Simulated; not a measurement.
Values are calculated unless marked as measured or tabulated.
The mean radii <r> (bohr) of the occupied orbitals of an atom or ion are listed with their occupations. Code: a radial shooting solver on a logarithmic mesh with Libxc functionals. Model: Dirac Kohn-Sham, relativistic LDA (MacDonald-Vosko exchange, VWN5 correlation), spin-unpolarised, spherical densities, finite nucleus; Fermi nuclear charge, rms radius of each element as measured or else 0.836 A^(1/3) + 0.57 fm.

| orbital | occ. | <r> |
|---|---|---|
| 1s1/2 | 2 | 0.01169 |
| 2s1/2 | 2 | 0.04800 |
| 2p1/2 | 2 | 0.03819 |
| 2p3/2 | 4 | 0.04973 |
| 3s1/2 | 2 | 0.1236 |
| 3p1/2 | 2 | 0.1150 |
| 3p3/2 | 4 | 0.1342 |
| 3d3/2 | 4 | 0.1146 |
| 3d5/2 | 6 | 0.1201 |
| 4s1/2 | 2 | 0.2437 |

Name the element and its charge. Open shells, if any, fill j = l - 1/2 first.

Answer. Z = 102, nobelium, charge +72: No72+ in [Ar] 3d10 4s2. The 1s radius gives Z: for a bare nucleus <r> = (2 gamma + 1)/(2Z) with gamma = sqrt(1 - (Z/c)^2), 0.01145 bohr for Z = 102, and screening makes it slightly larger (0.01169 here). The occupations add up to 30, and the charge is Z minus that.

The calculation behind this took 0.06 s of wall time on one thread (processor not recorded).
